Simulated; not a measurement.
Reactions of C2H8GaN (`C[CH](N)[GaH2]`).

Gas-phase electronic energies from the program, PBE0-D4/def2-TZVP geometries. CCSD(T)/CBS is the MP2 limit (def2-TZVPP, def2-QZVPP) plus CCSD(T) − MP2 in def2-TZVPP, frozen cores. This one scheme is used for every species. For Ga outer-core shells are correlated without core-valence functions, which leaves a few kJ/mol of doubt a bond. Scalar relativity is left out up to krypton. One conformer a species, not always the lowest. Close contacts that the SMILES don't draw, and that count in the energies: Ga···N 2.54 Å in `C[CH](N)[GaH2]`.

```tsv
reaction	HF/CBS(def2) (eV)	CCSD(T)/CBS(def2) (eV)
`C[CH](N)[GaH2]` + H₂O → `CC(N)O` + `[GaH3]`	-0.26	0.28
`C[CH](N)[GaH2]` + H–F → `[F][GaH2]` + `CCN`	-1.88	-1.26
`C[CH](N)[GaH2]` + `CSC=O` → `O=C[S][GaH2]` + `CC(C)N`	-1.65	-1.36
`C[CH](N)[GaH2]` + `[SiH3]N[SiH3]` → `[SiH3][N]([SiH3])[GaH2]` + `CCN`	-1.19	-1.01
`C[CH](N)[GaH2]` + dimethylamine → `C[N](C)[GaH2]` + `CCN`	-1.07	-0.92
`C[CH](N)[GaH2]` + H₂S → `[SH][GaH2]` + `CCN`	-1.74	-1.37
`C[CH](N)[GaH2]` + `CC(=O)[SiH2]N` → `C[C](=O)[GaH2]` + `CC(N)[SiH2]N`	-0.27	-0.15
```

Largest T1 diagnostic: 0.017, for `C[C](=O)[GaH2]`.

Wall times of runs on species here: PBE0-D4/def2-TZVP vibrational analysis (17 runs), 0.8 s to 2.8 min each. They ran on 2 to 4 threads of various AMD EPYC, Arm Neoverse and Intel Xeon processors (where recorded), plus one NVIDIA H100 GPU for one of the runs. Some shared hosts and GPUs; development build.
